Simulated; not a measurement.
Computed with an electronic-structure code on PBE0-D4/def2-TZVP structures; ΔE is electronic, products minus reactants. CCSD(T)/CBS adds triple-zeta CCSD(T) − MP2 to the extrapolated MP2 energy (def2 sets, frozen cores). Elements past krypton have def2 core potentials. For Sb outer-core shells are correlated without core-valence functions, which leaves a few kJ/mol of doubt a bond. One conformer a species, not always the lowest.

Reaction (redistribution): `C=C=[N][SbH2]` + `BCB(N)[SiH3]` → `N[B]([SiH3])[SbH2]` + `BCN=C=C`

`C=C=[N][SbH2]`:

Cartesian coordinates in Å:
```
C 0.593 -0.579 -1.668
C 0.363 -0.632 -0.377
N 0.202 -0.723 0.818
Sb -1.255 0.331 1.845
H 1.328 0.111 -2.059
H 0.062 -1.234 -2.345
H -0.105 0.990 2.923
H -1.189 1.736 0.862
```

`BCB(N)[SiH3]`:

```xyz
14

B    -1.221   -1.396    0.865
C    -1.367   -0.232   -0.130
B     0.178    0.082   -0.402
N     0.940   -0.835   -1.123
Si    1.058    1.749    0.327
H    -1.063   -1.195    2.036
H    -1.169   -2.529    0.475
H    -1.850    0.656    0.281
H    -1.830   -0.522   -1.078
H     1.913   -0.697   -1.337
H     0.565   -1.694   -1.495
H     2.519    1.806    0.024
H     0.896    1.832    1.807
H     0.431    2.974   -0.250
```

`N[B]([SiH3])[SbH2]`:

Cartesian coordinates in Å:
```
N -1.306 0.559 0.812
B -0.293 0.162 -0.046
Si 1.636 0.490 0.439
Sb -0.823 -0.750 -2.044
H -2.286 0.400 0.638
H -1.131 1.019 1.692
H 2.327 1.279 -0.620
H 2.370 -0.799 0.579
H 1.774 1.236 1.728
H 0.030 -2.187 -1.702
H -2.299 -1.410 -1.476
```

`BCN=C=C`:

Cartesian coordinates in Å:
```
B 0.552 0.518 1.982
C 0.602 -0.486 0.799
N 0.702 0.092 -0.524
C -0.183 0.075 -1.350
C -1.088 0.100 -2.295
H 0.446 0.066 3.085
H 0.629 1.698 1.821
H -0.236 -1.197 0.886
H 1.503 -1.093 0.981
H -1.799 0.914 -2.350
H -1.129 -0.689 -3.034
```

```
             species  CCSD(T)/CBS(def2) energy (Eh)
     `C=C=[N][SbH2]`                     -373.15774
      `BCB(N)[SiH3]`                     -436.86385
`N[B]([SiH3])[SbH2]`                     -612.81883
           `BCN=C=C`                     -197.17509
```

(1) Work out ΔE.

Largest T1 diagnostic among the species: 0.015.

Results:

(1) ΔE = (-612.81883) + (-197.17509) − (-373.15774) − (-436.86385) = 0.02767 Eh = +72.6 kJ/mol.

Leaving LDA and LC-ωPBE aside and taking each functional with its dispersion term where it has one, the values, not all of them listed here, spread over 21.4 kJ/mol, from HSE06-D4 to B97M-V. LDA lies −6.0 kJ/mol from PBE without D4. At CCSD(T), def2-SVP lies −11.5 kJ/mol from the extrapolated value and def2-TZVPP +1.8 kJ/mol.

Wall-clock times of runs on species here (8 to 14 atoms): LC-wPBE/def2-TZVPP single point (4 runs), 1.6 to 3 s each; PBE0-D4/def2-TZVPP single point (4 runs), 1.8 to 2.9 s each; CCSD(T)/def2-SVP single point (4 runs), 3.6 to 6 s each; PBE0-D4/def2-TZVP relaxation (4 runs), 70 s to 1.7 min each; CCSD(T)/def2-TZVPP single point (4 runs), 44 s to 8.4 min each; PBE0-D4/def2-TZVP vibrational analysis (4 runs), 85 s to 3 min each. They ran on 2 to 4 threads of various Arm Neoverse and Intel Xeon processors (where recorded). Some hosts were shared with other jobs. The program was a development build.
